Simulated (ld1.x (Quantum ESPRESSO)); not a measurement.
# radium: ultrasoft pseudisation with PBE, scalar-relativistic reference atom.

* Element: Ra
* Generator: ld1.x (Quantum ESPRESSO) 7.5
* Type: ultrasoft
* Functional: PBE
* Relativity: scalar-relativistic
* Frozen core: [Xe] 4f14 5d10
* Valence charge: 10
* Reference configuration: 6s2 6p6 6d0 7s0 7p0 (charge +2)
* Partial waves: 6s (bound): rcut 2.55, rcutus 3.00 bohr; 7s (bound, empty): rcut 2.55, rcutus 3.00 bohr; 6p (bound): rcut 2.60, rcutus 3.20 bohr; 7p (bound, empty): rcut 2.60, rcutus 3.20 bohr; 6d (bound, empty): rcut 3.00, rcutus 4.00 bohr; 6d channel at 4.35 Ry: rcut 3.00, rcutus 4.00 bohr
* Local potential: all-electron potential smoothed inside 3.90 bohr (lloc = -1)
* Core correction: Bessel-smoothed model core inside 2.00 bohr
* Augmentation charge: built from norm-conserving waves at rcut, not smoothed further

Poles of the logarithmic derivatives, all-electron (AE) and pseudo (PS). s: poles at -0.2, 3.3 (AE) and -2.6, 1.0 (PS) Ry. p: poles at -2.1, 0.6, 4.4 (AE) and -1.4, 1.1, 2.2 (PS) Ry. d: poles at -0.6, 2.0 (AE) and -0.1, 3.9 (PS) Ry. Test radius 4.33 bohr.

- Configuration tests: test run stopped at test 1 of 7 (negative rho)
- Lowest eigenvalue of the overlap operator: 0.02 (s channel)

A Bessel basis up to 400 Ry misses an occupied level by 1.94 Ry, so cutoffs and ghosts were not judged. The potential misses its own reference levels by up to 11.8 eV, so it is not fit for use.

The run behind this needed 2.4 s on one thread (processor not recorded).
